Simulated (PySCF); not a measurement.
H6Al2O4, singlet, at the geometry of the source list, with bond 7-6 at 2.2 times its length; PBE/STO-3G in PySCF.

The PySCF input:
```python
from pyscf import gto, scf, dft

mol = gto.Mole()
mol.atom = '''
    Al    1.266300   -0.061900   -0.022200
    Al   -1.271500    0.060800    0.027000
    H    -0.057300    1.227500    0.023900
    O     2.015800   -0.002900    1.430800
    H     2.377700    0.039300    2.300900
    O     1.953600    0.017400   -1.505100
    H     2.625480    0.058100   -3.469480
    H     0.053000   -1.223800   -0.006600
    O    -1.977700   -0.035400    1.499800
    H    -2.267600   -0.076500    2.397300
    O    -2.010000    0.016000   -1.432300
    H    -2.341300    0.003600   -2.315500
'''
mol.basis = 'sto-3g'
mol.charge = 0
mol.spin = 0
mol.verbose = 4
mol.build()

mf = dft.RKS(mol)
mf.xc = 'pbe'
mf.kernel()
mo_i, mo_e, stable_i, stable_e = mf.stability(internal=True, external=True, return_status=True, nroots=6, tol=1e-6)
print('internally stable:', stable_i, ' externally stable:', stable_e)
if not stable_e:
    umf = mf.to_uhf() if not hasattr(mf, 'xc') else mf.to_uks()
    umf.scf_summary = {}
    umf.kernel(umf.make_rdm1(mo_e, umf.mo_occ))
```

What the program printed (banner, timings and long lists left out):

```
PySCF version 2.14.0

[INPUT] verbose = 4
[INPUT] num. atoms = 12
[INPUT] num. electrons = 64
[INPUT] charge = 0
[INPUT] spin (= nelec alpha-beta = 2S) = 0
[INPUT] symmetry False subgroup None
[INPUT] Mole.unit = angstrom
[INPUT] Symbol           X                Y                Z      unit          X                Y                Z       unit  Magmom
[...]
nuclear repulsion = 357.17801331834
number of shells = 28
number of NR pGTOs = 132
number of NR cGTOs = 44
basis = sto-3g
ecp = {}

******** <class 'pyscf.dft.rks.RKS'> ********
method = RKS
initial guess = minao
damping factor = 0
level_shift factor = 0
DIIS = <class 'pyscf.scf.diis.CDIIS'>
diis_start_cycle = 1
diis_space = 8
diis_damp = 0
SCF conv_tol = 1e-09
SCF conv_tol_grad = None
SCF max_cycles = 50
direct_scf = True
direct_scf_tol = 1e-13
XC library pyscf.dft.libxc version 7.1.2
    S. Lehtola, C. Steigemann, M. J. T. Oliveira, and M. A. L. Marques,  SoftwareX 7, 1–5 (2018)
XC functionals = pbe
    J. P. Perdew, K. Burke, and M. Ernzerhof,  Phys. Rev. Lett. 77, 3865 (1996)
    J. P. Perdew, K. Burke, and M. Ernzerhof,  Phys. Rev. Lett. 78, 1396 (1997)
    J. P. Perdew, K. Burke, and M. Ernzerhof,  Phys. Rev. Lett. 77, 3865 (1996)
    J. P. Perdew, K. Burke, and M. Ernzerhof,  Phys. Rev. Lett. 78, 1396 (1997)
radial grids:
    Treutler-Ahlrichs [JCP 102, 346 (1995); DOI:10.1063/1.469408] (M4) radial grids

becke partition: Becke, JCP 88, 2547 (1988); DOI:10.1063/1.454033
pruning grids: <function nwchem_prune>
grids dens level: 3
symmetrized grids: False
atomic radii adjust function: <function treutler_atomic_radii_adjust>
small_rho_cutoff = 0
Set gradient conv threshold to 3.16228e-05
Initial guess from minao.
tot grids = 153536
init E= -778.942840687053
cycle= 1 E= -777.515473226094  delta_E= 1.43  |g|=  1.3  |ddm|= 4.22
cycle= 2 E= -771.858369112088  delta_E= 5.66  |g|= 3.22  |ddm|= 8.07
cycle= 3 E= -776.103391367906  delta_E= -4.25  |g|= 1.87  |ddm|= 7.58
cycle= 4 E= -777.77640548249  delta_E= -1.67  |g|= 0.744  |ddm|=  3.5
cycle= 5 E= -778.014810152885  delta_E= -0.238  |g|= 0.525  |ddm|= 3.01
cycle= 6 E= -778.176114435713  delta_E= -0.161  |g|= 0.441  |ddm|= 0.672
cycle= 7 E= -778.241851296459  delta_E= -0.0657  |g|= 0.449  |ddm|= 0.311
cycle= 8 E= -778.148790444164  delta_E= 0.0931  |g|= 0.553  |ddm|= 2.58
cycle= 9 E= -778.138804502291  delta_E= 0.00999  |g|= 0.464  |ddm|= 2.69
cycle= 10 E= -778.234881394067  delta_E= -0.0961  |g|= 0.453  |ddm|= 0.378
[...]
SCF not converged.
<class 'pyscf.dft.rks.RKS'> wavefunction has an internal instability
<class 'pyscf.dft.rks.RKS'> wavefunction has an real -> complex instability
<class 'pyscf.dft.rks.RKS'> wavefunction has an RHF/RKS -> UHF/UKS instability
internally stable: False  externally stable: False
[...]
grids dens level: 3
symmetrized grids: False
atomic radii adjust function: <function treutler_atomic_radii_adjust>
small_rho_cutoff = 0
Set gradient conv threshold to 3.16228e-05
init E= -778.412238549139

cycle= 1 E= -777.047636824685  delta_E= 1.36  |g|= 1.11  |ddm|= 2.05
cycle= 2 E= -767.164193207627  delta_E= 9.88  |g|= 2.48  |ddm|= 6.15
cycle= 3 E= -777.514974408778  delta_E= -10.4  |g|= 0.787  |ddm|= 5.76
cycle= 4 E= -777.59992055056  delta_E= -0.0849  |g|= 0.713  |ddm|= 2.67
cycle= 5 E= -778.097256021457  delta_E= -0.497  |g|= 0.289  |ddm|=  2.2
cycle= 6 E= -777.929980674621  delta_E= 0.167  |g|= 0.386  |ddm|= 2.09
cycle= 7 E= -778.170035630464  delta_E= -0.24  |g|= 0.368  |ddm|= 2.11
cycle= 8 E= -778.243893627325  delta_E= -0.0739  |g|= 0.347  |ddm|= 0.195
cycle= 9 E= -778.335547169943  delta_E= -0.0917  |g|= 0.28  |ddm|= 0.297
cycle= 10 E= -778.290655721671  delta_E= 0.0449  |g|= 0.317  |ddm|= 0.295
cycle= 11 E= -778.418311569633  delta_E= -0.128  |g|= 0.164  |ddm|= 0.819
cycle= 12 E= -778.023300599783  delta_E= 0.395  |g|= 0.331  |ddm|=  1.9
cycle= 13 E= -778.443728396541  delta_E= -0.42  |g|= 0.145  |ddm|= 1.51
cycle= 14 E= -778.471241162736  delta_E= -0.0275  |g|= 0.0652  |ddm|= 0.344
cycle= 15 E= -778.475134211727  delta_E= -0.00389  |g|= 0.0511  |ddm|= 0.383
cycle= 16 E= -778.479186344902  delta_E= -0.00405  |g|= 0.0309  |ddm|= 0.164
cycle= 17 E= -778.480779815902  delta_E= -0.00159  |g|= 0.016  |ddm|= 0.165
cycle= 18 E= -778.48105674928  delta_E= -0.000277  |g|= 0.00791  |ddm|= 0.0665
cycle= 19 E= -778.481121187523  delta_E= -6.44e-05  |g|= 0.0035  |ddm|= 0.0373
cycle= 20 E= -778.481147123842  delta_E= -2.59e-05  |g|= 0.00224  |ddm|= 0.0293
cycle= 21 E= -778.481162418183  delta_E= -1.53e-05  |g|= 0.000991  |ddm|= 0.0209
cycle= 22 E= -778.481173117163  delta_E= -1.07e-05  |g|= 0.000729  |ddm|= 0.0207
cycle= 23 E= -778.48118503063  delta_E= -1.19e-05  |g|= 0.000631  |ddm|= 0.0306
cycle= 24 E= -778.481193184836  delta_E= -8.15e-06  |g|= 0.000401  |ddm|= 0.0317
cycle= 25 E= -778.481196672958  delta_E= -3.49e-06  |g|= 0.00016  |ddm|= 0.0282
cycle= 26 E= -778.481197032784  delta_E= -3.6e-07  |g|= 7.2e-05  |ddm|= 0.00836
cycle= 27 E= -778.481197093871  delta_E= -6.11e-08  |g|= 1.63e-05  |ddm|= 0.00469
cycle= 28 E= -778.481197094199  delta_E= -3.29e-10  |g|= 1.22e-05  |ddm|= 0.00018
Extra cycle  E= -778.481197093638  delta_E= 5.61e-10  |g|= 2.88e-05  |ddm|= 0.000122
converged SCF energy = -778.481197093638  <S^2> = 1.0022838  2S+1 = 2.2381098
```

Convergence was not reached.
